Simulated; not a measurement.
# One step, several reactants

Ligand exchange through a proton shuttle: in every member these bonds form or tighten: F–H, H–H, N–Si; these break or loosen: F–H, H–N, H–Si. Only the spectator groups change.

Gas-phase electronic energies, without zero-point energy, by CCSD(T) at an estimated basis limit (MP2 extrapolated from triple and quadruple zeta, plus CCSD(T) − MP2 in triple zeta); the program, def2-TZVPP and QZVPP, frozen cores, on PBE0-D4/def2-TZVP structures. Extrapolation: Hartree–Fock as exp(−7.88 √X), correlation as X^−2.97. All energies, in kJ/mol, count from the separated reactants, without counterpoise correction; the start and end structures are the complexes reached by relaxing down from the saddle, and deeper ones may exist. Brackets give SMILES, or, where every atom is bracketed, only which atoms are joined. Steps whose reference was doubtful or whose search ended elsewhere are left out.

| reactants | products | start structure | saddle | end structure |
| --- | --- | --- | --- | --- |
| SiH₄ + NH₃ + HF | SiNH₅ ([NH2][SiH3]) + HF + H₂ | -59.8 | 97.9 | -64.7 |
| SiH₄O ([OH][SiH3]) + NH₃ + HF | SiNH₅O ([NH2][SiH2][OH]) + HF + H₂ | -29.6 | 58.5 | -87.9 |
| SiNH₅ ([NH2][SiH3]) + NH₃ + HF | SiN₂H₆ ([NH2][SiH2][NH2]) + HF + H₂ | -60.6 | 54.5 | -94.0 |
| Si₂H₆ ([SiH3][SiH3]) + NH₃ + HF | Si₂NH₇ ([NH2][SiH2][SiH3]) + HF + H₂ | -58.4 | 93.8 | -60.8 |
| CH₆Si ([CH3][SiH3]) + NH₃ + HF | CH₇NSi ([CH3][SiH2][NH2]) + HF + H₂ | -63.7 | ? | -75.4 |

**Question.** Fit a straight line of the saddle against the end structure to the 4 complete rows, and use it to predict the missing value.

**Answer.** Means: x̄ = -76.9, ȳ = 76.2. Σ(x − x̄)(y − ȳ) = 1114 and Σ(x − x̄)² = 821.5, so the slope is 1.356 (correlation 0.98). For x = -75.4: y = 76.2 + 1.356 × (-75.4 − (-76.9)) = 78.2 kJ/mol. The calculation gives 88.9 kJ/mol, so the line misses by 10.7 kJ/mol.

Above its own start structure that saddle lies 152.6 kJ/mol.

**Question.** With the table complete, does the saddle's height follow the energy of the end structure?

**Answer.** Yes: it rises by about 1.4 kJ/mol for each kJ/mol by which the end lies higher (correlation 0.96 over 5 members).

The T1 diagnostic stays at or below 0.013.

For scale, one of the runs: CCSD(T)/def2-TZVPP, 286 basis functions, launched by `dft run in.yaml --threads 8 --pin off --events-out ev --progress --plain --max-ram 19148MiB`. Time: 2.4 min of wall clock on 8 CPU threads of an Arm Neoverse V1; the host was shared. Peak host memory: 8.4 GiB.
